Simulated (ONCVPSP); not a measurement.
Transferability test, ONCV potential for lutetium (Lu)

ONCVPSP 4.0.1 input, shortened (lines: element, Z, core and valence counts, functional; n l f; lmax; l rc ep ncon nbas qcut; lloc lpopt rc5 dvloc0; l nproj debl; icmod fcfact rcfact), PBE, scalar-relativistic:

```
  Lu 71.00   10    4        4      upf
    1    0    2.00
    2    0    2.00
    2    1    6.00
    3    0    2.00
    3    1    6.00
    3    2   10.00
    4    0    2.00
    4    1    6.00
    4    2   10.00
    4    3   14.00
    5    0    2.00
    5    1    6.00
    5    2    1.00
    6    0    2.00
    2
    0    1.95    0.00    4    7    5.40
    1    1.25    0.00    4    7    6.50
    2    2.55    0.00    5   10    5.70
    4    5    0.95    6.00
    0    2    4.00
    1    1    0.80
    2    2    3.00
    0    0.00    0.00
```

Energies are relative to the spin-unpolarised reference configuration 5s2 5p6 5d1 6s2; without spin polarisation the order of configurations can differ from experiment. Not all tests gave a result: 1 of 4 tests not solved or not reliable.

```csv
valence configuration,charge,ΔE all-electron (eV),error AE − PS (meV)
5s2 5p6 5d1 6s1,+1,7.366,+2.5
5s2 5p6 5d1 6s0,+2,20.645,+28
5s2 5p6 5d1 6s1.5,+0.5,2.988,+0.1
```

Levels in the configuration 5s2 5p6 5d1 6s1.5:

```csv
level,all-electron (eV),pseudo (eV)
5s,-64.229,-64.251
5p,-34.836,-34.850
5d,-4.655,-4.656
6s,-7.335,-7.332
```

Note: no bound ghost flagged; GHOST(+) flagged for s at 2.73 eV.

Timing: the ONCVPSP run behind this needed 4.1 s (wall time) on one thread (processor not recorded).
